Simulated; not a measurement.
All-electron atom: Fl I in [Rn] 5f14 6d10 7s2 7p2 (a chosen configuration; the ground configuration is not known).

All-electron calculation, scalar-relativistic Kohn-Sham, SCAN, spin-polarised, spherical densities, finite nucleus; open shells are filled with parallel spins first (spin-orbit coupling, left out, can overturn this in heavy ions); meta-GGA in the generalised Kohn-Sham scheme; Fermi nuclear charge, rms radius 6.1 fm (estimated from 0.836 A^(1/3) + 0.57 fm). Program: a radial shooting solver on a logarithmic mesh with Libxc functionals.

Energy parts (hartree):
total: -49238.2723
kinetic: 66245.1298
electron-nucleus: -132182.1285
Hartree: 17405.8725
exchange-correlation: -707.1461

Orbitals (lengths in bohr, moments of r in powers of bohr):
1s up: occ. 1; eigenvalue (hartree) -7424.036; <r^2> 0.0001318
1s down: occ. 1; eigenvalue (hartree) -7424.036; <r^2> 0.0001318
2s up: occ. 1; eigenvalue (hartree) -1526.955; <r^2> 0.001909
2s down: occ. 1; eigenvalue (hartree) -1526.955; <r^2> 0.001909
2p up: occ. 3; eigenvalue (hartree) -1131.503; <r^2> 0.002034
2p down: occ. 3; eigenvalue (hartree) -1131.503; <r^2> 0.002034
3s up: occ. 1; eigenvalue (hartree) -411.8471; <r^2> 0.01248
3s down: occ. 1; eigenvalue (hartree) -411.8466; <r^2> 0.01248
3p up: occ. 3; eigenvalue (hartree) -306.4384; <r^2> 0.01525
3p down: occ. 3; eigenvalue (hartree) -306.4380; <r^2> 0.01525
3d up: occ. 5; eigenvalue (hartree) -244.7036; <r^2> 0.01311
3d down: occ. 5; eigenvalue (hartree) -244.7033; <r^2> 0.01311
4s up: occ. 1; eigenvalue (hartree) -119.1364; <r^2> 0.05573
4s down: occ. 1; eigenvalue (hartree) -119.1360; <r^2> 0.05573
4p up: occ. 3; eigenvalue (hartree) -85.03183; <r^2> 0.07143
4p down: occ. 3; eigenvalue (hartree) -85.03158; <r^2> 0.07143
4d up: occ. 5; eigenvalue (hartree) -61.46439; <r^2> 0.07727
4d down: occ. 5; eigenvalue (hartree) -61.46405; <r^2> 0.07727
4f up: occ. 7; eigenvalue (hartree) -39.96633; <r^2> 0.06962
4f down: occ. 7; eigenvalue (hartree) -39.96591; <r^2> 0.06962
5s down: occ. 1; eigenvalue (hartree) -31.52750; <r^2> 0.2143
5s up: occ. 1; eigenvalue (hartree) -31.52708; <r^2> 0.2143
5p down: occ. 3; eigenvalue (hartree) -20.18329; <r^2> 0.2890
5p up: occ. 3; eigenvalue (hartree) -20.18166; <r^2> 0.2890
5d down: occ. 5; eigenvalue (hartree) -11.51729; <r^2> 0.3685
5d up: occ. 5; eigenvalue (hartree) -11.51589; <r^2> 0.3685
6s down: occ. 1; eigenvalue (hartree) -5.94090; <r^2> 0.8767
6s up: occ. 1; eigenvalue (hartree) -5.93369; <r^2> 0.8736
5f up: occ. 7; eigenvalue (hartree) -3.63626; <r^2> 0.5230
5f down: occ. 7; eigenvalue (hartree) -3.63557; <r^2> 0.5232
6p down: occ. 3; eigenvalue (hartree) -2.86469; <r^2> 1.376
6p up: occ. 3; eigenvalue (hartree) -2.84986; <r^2> 1.373
6d down: occ. 5; eigenvalue (hartree) -0.64014; <r^2> 2.696
6d up: occ. 5; eigenvalue (hartree) -0.63904; <r^2> 2.775
7s up: occ. 1; eigenvalue (hartree) -0.57715; <r^2> 5.424
7s down: occ. 1; eigenvalue (hartree) -0.55682; <r^2> 5.229
7p up: occ. 2; eigenvalue (hartree) -0.13927; <r^2> 14.49

The highest occupied level is 7p up at -3.790 eV. The electron density at the nucleus is 4.885e+07 e/bohr^3 (large components only). Summed over all electrons, <r^2> = 92.71 bohr^2, which gives a Langevin (diamagnetic) susceptibility term of -73.4 x 10^-6 cm^3/mol. The spin density at the nucleus is -124.4 e/bohr^3 (1s -1.9, 2s 0.9, 3s 1.8, 4s 2.1, 5s 9.7, 6s 44.9, 7s -181.9). Spin moment in Bohr magnetons: 2. The density falls to 0.001 e/bohr^3 at r = 4.85 bohr.

Run time: the calculation behind this took 0.39 s of wall time on one thread (processor not recorded).
